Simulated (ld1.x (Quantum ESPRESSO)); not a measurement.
**Plane-wave convergence, PAW potential for Ca**

- Element: Ca (Z = 20)
- Generator: ld1.x (Quantum ESPRESSO) 7.5
- Type: PAW
- Functional: LDA (PZ)
- Relativity: scalar-relativistic
- Frozen core: [Ne]
- Valence charge: 10
- Reference configuration: 3s2 3p6 3d0 4s2 4p0
- Partial waves: 3s (bound): rcut 1.55, rcutus 2.00 bohr; 4s (bound): rcut 1.55, rcutus 2.00 bohr; 3p (bound): rcut 1.75, rcutus 2.00 bohr; 4p (bound, empty): rcut 1.75, rcutus 2.00 bohr; 3d (bound, empty): rcut 2.60, rcutus 3.50 bohr; 3d channel at 4.2 Ry: rcut 2.60, rcutus 3.50 bohr
- Local potential: all-electron potential smoothed inside 2.75 bohr (lloc = -1)
- Core correction: Bessel-smoothed model core, default radius (core density twice the valence density)
- Augmentation charge: PSQ, radius 1.65 bohr

The pseudo-atom Hamiltonian at the reference potential is diagonalised in spherical Bessel functions j_l(qr) that vanish at 20 bohr, with q² up to the cutoff. All-electron valence levels (Ry): 3s -3.4414, 4s -0.2843, 3p -2.0563, 4p -0.1059, 3d -0.1567.

**Question.** How do the lowest levels (Ry) of each channel move with the cutoff, and are there ghosts?

**Answer.**

| cutoff (Ry) | s #1 | s #2 | s #3 | p #1 | p #2 | d #1 | d #2 | f #1 | f #2 | Σ f·Δε (mRy) |
| --- | --- | --- | --- | --- | --- | --- | --- | --- | --- | --- |
| 8 | -3.4186 | -0.2507 | 0.0088 | -1.9332 | -0.0819 | -0.1565 | 0.0485 | 0.0983 | 0.2094 | 851.5 |
| 12 | -3.4396 | -0.2658 | 0.0060 | -2.0325 | -0.0901 | -0.1566 | 0.0481 | 0.0983 | 0.2094 | 183.7 |
| 18 | -3.4411 | -0.2810 | 0.0031 | -2.0549 | -0.0969 | -0.1567 | 0.0480 | 0.0983 | 0.2094 | 16.1 |
| 25 | -3.4413 | -0.2841 | 0.0025 | -2.0559 | -0.1040 | -0.1567 | 0.0480 | 0.0983 | 0.2094 | 2.9 |
| 35 | -3.4414 | -0.2843 | 0.0025 | -2.0562 | -0.1058 | -0.1567 | 0.0480 | 0.0983 | 0.2094 | 0.5 |
| 45 | -3.4414 | -0.2843 | 0.0025 | -2.0563 | -0.1059 | -0.1567 | 0.0480 | 0.0983 | 0.2094 | 0.2 |
| 400 | -3.4414 | -0.2843 | 0.0025 | -2.0563 | -0.1059 | -0.1567 | 0.0480 | 0.0983 | 0.2094 | 0.0 |

Result: no extra level below or beside the all-electron valence levels (s, p, d, f tested); 10 mRy is reached at 21 Ry and 1 mRy at 35 Ry.

Time and hardware: the calculation behind this took 2 s on one thread (processor not recorded).
